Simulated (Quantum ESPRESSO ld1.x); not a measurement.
Question: These are the eigenvalues of the occupied orbitals of an atom or ion with whole-number occupations (hartree). All-electron calculation, Dirac Kohn-Sham, relativistic LDA (MacDonald-Vosko exchange, VWN5 correlation), spin-unpolarised, spherical densities, point nucleus. Program: ld1.x of Quantum ESPRESSO 7.5.

orbital  eigenvalue
1s1/2    -5338.0995
2s1/2    -1042.1309
2p1/2    -1007.4307
2p3/2     -784.6762
3s1/2     -277.5018
3p1/2     -261.9142
3p3/2     -209.2448
3d3/2     -185.8697
3d5/2     -175.7797
4s1/2      -80.8887
4p1/2      -73.7078
4p3/2      -59.2991
4d3/2      -48.2753
4d5/2      -45.7191
4f5/2      -31.1261
4f7/2      -30.4068
5s1/2      -25.4068
5p1/2      -22.4127
5p3/2      -18.5362
5d3/2      -14.1779
5d5/2      -13.5790
6s1/2      -10.0193
6p1/2       -8.9198
5f5/2       -8.5173

Which element is it, and in what charge state? The configuration may be excited. Open shells, if any, fill j = l - 1/2 first.

Answer: Z = 101, mendelevium, charge +13: Md13+ in [Hg] 5f6 6p2. The list shows which subshells hold electrons but not how many an open one holds; the 1s level, -5338.1 hartree, gives Z - s = 103.3 by -(Z - s)^2/2, which with screening and relativity narrows Z to a few neighbours, and the depths of the outer levels then fix element, charge and occupations together.

The calculation behind this took 1 s of wall time on one thread of Intel Xeon at 2.6 GHz. The host was shared with other jobs, which can slow a run.
